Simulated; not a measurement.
The numbers below are computed, except where a source is named.
Neutral berkelium, configuration [Rn] 5f9 6d0.5 7s1.5 (fractional occupations, a model configuration). Level of theory: Dirac Kohn-Sham, LDA (Slater exchange, Perdew-Wang correlation), spin-unpolarised, spherical densities, finite nucleus; open shells are shared between the two j in proportion to 2j + 1; Fermi nuclear charge, rms radius 5.82 fm (estimated from 0.836 A^(1/3) + 0.57 fm) (a radial shooting solver on a logarithmic mesh with Libxc functionals).

Normalised radial functions P(r) = r R(r) (large component), r in bohr:

```
   r/bohr * 6p1/2, o 6p3/2, + 6d3/2 (the largest magnitude, 0.906, reaches the edge; | marks zero, & curves that meet)
0.0009955                             &
 0.001622                             &*
 0.002642                             &*
 0.004304                             +o*
 0.007068                             +o *
  0.01151                             + o *
  0.01876                             +   o*
  0.03056                             |+   &
  0.05018                            *| &
  0.08174                      * o    |  +
   0.1332                        o  * |+
   0.2169                         +   |       o  *
   0.3562                         *  +| o
   0.5803               o*            |      +
   0.9453                             +       o         *
     1.54                +            |                         o*
    2.509             +               |         *    o
     4.12                 +           |* o
    6.711                       +     &
    10.93                           + &
```

6p1/2: eigenvalue -33.152 eV, 4 radial nodes at r = 0.0477, 0.142, 0.328, 0.733 bohr, <r> = 1.49 bohr, 90 % of the charge inside 2.16 bohr. 6p3/2: eigenvalue -20.995 eV, 4 radial nodes at r = 0.0583, 0.163, 0.371, 0.831 bohr, <r> = 1.77 bohr, 90 % of the charge inside 2.59 bohr. 6d3/2: eigenvalue -1.317 eV, 3 radial nodes at r = 0.141, 0.373, 0.945 bohr, <r> = 3.57 bohr, 90 % of the charge inside 6.00 bohr.

Cost: the calculation behind this needed 0.24 s on one thread (processor not recorded).
